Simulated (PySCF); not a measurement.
Isomers of C2H14SSi4, mass 181.989 u with the commonest isotopes. Theory: PBE0/pcSseg-1 in PySCF (dipole) on a GFN2-xTB geometry, gas phase. One conformer each, none proved a minimum here; rigid rotors.

Problem. Order these by rotational constant A, largest first.
A. `[CH3:1][S:2][SiH2:3][Si@H:4]([CH3:5])[SiH2:6][SiH3:7]` with C1–S2–Si3–Si4 172°, S2–Si3–Si4–C5 55°, Si3–Si4–Si6–Si7 55°
B. `[CH3:1][CH2:2][S:3][SiH2:4][SiH2:5][SiH2:6][SiH3:7]` with C1–C2–S3–Si4 67°, C2–S3–Si4–Si5 -84°, S3–Si4–Si5–Si6 -15°, Si4–Si5–Si6–Si7 -128°
C. `[SiH3:1][CH2:2][C@H:3]([SiH3:4])[SiH2:5][S:6][SiH3:7]` with Si1–C2–C3–Si4 -163°, C2–C3–Si5–S6 -177°, C3–Si5–S6–Si7 179°
D. `[SiH3:1][CH2:2][S:3][SiH2:4][CH:5]([SiH3:6])[SiH3:7]` with Si1–C2–S3–Si4 -174°, C2–S3–Si4–C5 -179°, S3–Si4–C5–Si6 -168°

Solution. D (2349 MHz), B (1564 MHz), C (1395 MHz), A (1104 MHz).

Problem. Order these by dipole moment, smallest first.
A. `[SiH3:1][CH2:2][C@H:3]([SiH3:4])[SiH2:5][S:6][SiH3:7]` with Si1–C2–C3–Si4 -163°, C2–C3–Si5–S6 -177°, C3–Si5–S6–Si7 179°
B. `[SiH3:1][CH2:2][S:3][SiH2:4][CH:5]([SiH3:6])[SiH3:7]` with Si1–C2–S3–Si4 -174°, C2–S3–Si4–C5 -179°, S3–Si4–C5–Si6 -168°
C. `[CH3:1][Si@H:2]([SiH3:3])[CH2:4][SiH2:5][S:6][SiH3:7]` with C1–Si2–C4–Si5 -179°, Si2–C4–Si5–S6 54°, C4–Si5–S6–Si7 55°
D. `[CH3:1][CH2:2][S:3][SiH2:4][SiH2:5][SiH2:6][SiH3:7]` with C1–C2–S3–Si4 67°, C2–S3–Si4–Si5 -84°, S3–Si4–Si5–Si6 -15°, Si4–Si5–Si6–Si7 -128°

Solution. B (1.08 D), A (1.23 D), D (1.66 D), C (2.61 D).

Problem. Order these by rotational constant B, largest first.
A. `[SiH3:1][CH2:2][C@H:3]([SiH3:4])[SiH2:5][S:6][SiH3:7]` with Si1–C2–C3–Si4 -163°, C2–C3–Si5–S6 -177°, C3–Si5–S6–Si7 179°
B. `[CH3:1][CH2:2][S:3][SiH2:4][SiH2:5][SiH2:6][SiH3:7]` with C1–C2–S3–Si4 67°, C2–S3–Si4–Si5 -84°, S3–Si4–Si5–Si6 -15°, Si4–Si5–Si6–Si7 -128°
C. `[CH3:1][Si@H:2]([SiH3:3])[CH2:4][SiH2:5][S:6][SiH3:7]` with C1–Si2–C4–Si5 -179°, Si2–C4–Si5–S6 54°, C4–Si5–S6–Si7 55°
D. `[SiH3:1][CH2:2][S:3][SiH2:4][CH:5]([SiH3:6])[SiH3:7]` with Si1–C2–S3–Si4 -174°, C2–S3–Si4–C5 -179°, S3–Si4–C5–Si6 -168°
E. `[CH3:1][S:2][SiH2:3][Si@H:4]([CH3:5])[SiH2:6][SiH3:7]` with C1–S2–Si3–Si4 172°, S2–Si3–Si4–C5 55°, Si3–Si4–Si6–Si7 55°

Solution. E (627.7 MHz), C (524.0 MHz), A (489.0 MHz), B (441.7 MHz), D (372.4 MHz).

```tsv
SMILES	point group	Ia (u·Å²)	Ib (u·Å²)	Ic (u·Å²)	κ	μa (D)	μb (D)	μc (D)
[SiH3]CS[SiH2]C([SiH3])[SiH3]	C1	215.15	1356.97	1510.20	-0.96	0.06	1.00	0.42
CS[SiH2][Si@H](C)[SiH2][SiH3]	C1	457.68	805.19	1056.62	-0.52	0.61	0.65	0.46
CCS[SiH2][SiH2][SiH2][SiH3]	C1	323.10	1144.11	1244.77	-0.94	0.09	0.37	1.62
[SiH3]C[C@H]([SiH3])[SiH2]S[SiH3]	C1	362.32	1033.46	1320.82	-0.79	0.55	0.77	0.79
C[Si@H]([SiH3])C[SiH2]S[SiH3]	C1	360.48	964.48	1094.46	-0.87	0.64	1.99	1.57
```

Time and hardware: 5 timed runs behind this (PBE0/pcSseg-1 NMR shielding; inputs of 21 atoms) took 45 s to 1.9 min of wall time each (median 58 s), on one thread of Arm Neoverse N1 or Arm Neoverse V2. The hosts were shared with other jobs, which can slow a run.
